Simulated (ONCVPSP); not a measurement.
revPBE ONCV dataset for plutonium (Pu), scalar-relativistic all-electron reference.

| Quantity | Value |
| --- | --- |
| Element | Pu |
| Generator | ONCVPSP 4.0.1 |
| Type | optimised norm-conserving Vanderbilt (ONCV) |
| Functional | revPBE |
| Relativity | scalar-relativistic |
| Frozen core | [Xe] 4f14 5d10 |
| Valence charge | 16 |
| Reference configuration | 5f6 6s2 6p6 7s2 |
| Partial waves | 6s+7s: rc 1.90 bohr, ncon 3, nbas 6, qcut 7.7 1/bohr, 2 projectors; 6p: rc 2.55 bohr, ncon 3, nbas 8, qcut 4.3 1/bohr, 2 projectors, debl 1.5 Ha; d scattering state at 0.18 Ha: rc 2.60 bohr, ncon 4, nbas 8, qcut 4.2 1/bohr, 1 projector; 5f: rc 1.50 bohr, ncon 3, nbas 7, qcut 11 1/bohr, local |
| Local potential | the f channel |
| Core correction | Teter function, fcfact 3.25, rcfact 1.25 |

All-electron outer shells of the reference configuration (revPBE, scalar-relativistic, ld1.x):

| shell | level (eV) | outermost node (bohr) | outermost maximum (bohr) |
| --- | --- | --- | --- |
| 6s | -48.98 | 0.75 | 1.29 |
| 6p | -22.36 | 0.85 | 1.56 |
| 7s | -3.79 | 1.69 | 3.51 |
| 5f | -1.94 | 0.42 | 0.99 |
| 6d | -1.26 | 1.03 | 2.48 |
| 7p | -0.95 | 2.19 | 5.18 |

(1) Does the generator finish with these settings?

Answers

(1) No. ONCVPSP 4.0.1 stopped with "ERROR pspot: first pseudo wave function has node, program will stop": the optimised pseudo-wave of the first projector has a node, so the radial equation cannot be inverted for a potential. It happened in the s channel.

Run time: the ONCVPSP run behind this lasted 0.33 s of wall time on one thread (processor not recorded).
